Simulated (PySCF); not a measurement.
Isomers of C7H15P, mass 130.091 u with the commonest isotopes. The calculation used PBE0/pcSseg-1 in PySCF (dipole) on a GFN2-xTB geometry, gas phase. One conformer each, none proved a minimum here; rigid rotors.

Problem. Order these by rotational constant C, largest first.
A. `[CH3:1][CH2:2][CH2:3][P:4]1[CH2:5][CH:6]([CH3:7])[CH2:8]1` with C1–C2–C3–P4 -179°, C2–C3–P4–C5 164°, C3–P4–C5–C6 -86°, P4–C5–C6–C7 -135°, C5–C6–C8–P4 13°, C3–P4–C8–C6 85°
B. `[CH3:1][C:2]([CH3:3])([CH3:4])[CH:5]1[CH2:6][PH:7][CH2:8]1` with C2–C5–C6–P7 148°, C5–C6–P7–C8 -18°, C6–P7–C8–C5 18°, C2–C5–C8–P7 -148°
C. `C=C[PH](C)(C=C)CC`
D. `[CH2:1]=[CH:2][CH2:3][PH:4][C:5]([CH3:6])([CH3:7])[CH3:8]` with C1–C2–C3–P4 -113°, C2–C3–P4–C5 172°

Solution. C (1100 MHz), B (969.6 MHz), D (820.3 MHz), A (775.4 MHz).

Problem. Order these by rotational constant A, smallest first.
A. `[CH3:1][CH2:2][CH2:3][P:4]1[CH2:5][CH:6]([CH3:7])[CH2:8]1` with C1–C2–C3–P4 -179°, C2–C3–P4–C5 164°, C3–P4–C5–C6 -86°, P4–C5–C6–C7 -135°, C5–C6–C8–P4 13°, C3–P4–C8–C6 85°
B. `C=C[PH](C)(C=C)CC`
C. `[CH2:1]=[CH:2][CH2:3][P:4]([CH3:5])[CH:6]([CH3:7])[CH3:8]` with C1–C2–C3–P4 -113°, C2–C3–P4–C5 72°, C3–P4–C6–C7 73°
D. `[CH2:1]=[CH:2][CH2:3][PH:4][C:5]([CH3:6])([CH3:7])[CH3:8]` with C1–C2–C3–P4 -113°, C2–C3–P4–C5 172°

Solution. B (1979 MHz), C (3152 MHz), D (3331 MHz), A (3691 MHz).

Problem. Order these by out-of-plane moment Σ m c² = (Ia + Ib − Ic)/2, smallest first.
A. `[CH3:1][CH2:2][CH2:3][P:4]1[CH2:5][CH:6]([CH3:7])[CH2:8]1` with C1–C2–C3–P4 -179°, C2–C3–P4–C5 164°, C3–P4–C5–C6 -86°, P4–C5–C6–C7 -135°, C5–C6–C8–P4 13°, C3–P4–C8–C6 85°
B. `[CH3:1][C:2]([CH3:3])([CH3:4])[CH:5]1[CH2:6][PH:7][CH2:8]1` with C2–C5–C6–P7 148°, C5–C6–P7–C8 -18°, C6–P7–C8–C5 18°, C2–C5–C8–P7 -148°
C. `[CH2:1]=[CH:2][CH2:3][PH:4][C:5]([CH3:6])([CH3:7])[CH3:8]` with C1–C2–C3–P4 -113°, C2–C3–P4–C5 172°
D. `[CH2:1]=[CH:2][CH2:3][P:4]([CH3:5])[CH:6]([CH3:7])[CH3:8]` with C1–C2–C3–P4 -113°, C2–C3–P4–C5 72°, C3–P4–C6–C7 73°
E. `CC[PH](C)(C=C)C=C`

Solution. D (31.78 u·Å²), A (52.62 u·Å²), B (62.04 u·Å²), C (70.02 u·Å²), E (90.33 u·Å²).

```tsv
SMILES	point group	Ia (u·Å²)	Ib (u·Å²)	Ic (u·Å²)	κ	μa (D)	μb (D)	μc (D)
C=CCPC(C)(C)C	C1	151.71	604.40	616.07	-0.99	0.64	1.20	0.09
C=CCP(C)C(C)C	C1	160.33	530.38	627.16	-0.87	0.35	0.01	1.15
CC(C)(C)C1CPC1	Cs	160.61	484.69	521.21	-0.93	1.41	0.00	0.51
C=C[PH](C)(C=C)CC	C1	255.34	384.65	459.33	-0.51	0.09	0.16	0.29
CCCP1CC(C)C1	C1	136.92	620.09	651.78	-0.97	0.13	1.26	0.68
```

Time and hardware: 5 timed runs behind this (PBE0/pcSseg-1 NMR shielding; inputs of 23 atoms) needed 57 s to 3.1 min of wall time each (median 1.8 min), on one thread of Arm Neoverse V1 (where recorded). Some hosts were shared with other jobs.
